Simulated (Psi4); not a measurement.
F$_{3}$OSi (SMILES [O][Si](F)(F)F), doublet, geometry from GFN2-xTB.

Here is a job for Psi4.
```
memory 2 GB

molecule {
0 2
O     1.63806956   -0.17665341    0.19951219
Si    0.09099432   -0.00981305    0.01108285
F    -0.34921159    1.48117889   -0.30939957
F    -0.74988398   -0.42632996    1.29131116
F    -0.49851299   -0.88255894   -1.17649576
}

set {
  basis cc-pvdz
  reference uks
}

energy('pbe0')
print_variables()
```

Question: What does this run give for the total energy, number of basis functions, <S^2>, nuclear repulsion energy?

Answer: 
- total energy: -663.8797 Eh
- number of basis functions: 74
- <S^2>: 0.752
- nuclear repulsion energy: 258.1504 Eh

These values belong to the state on which the SCF converged, which isn't shown to be the lowest.
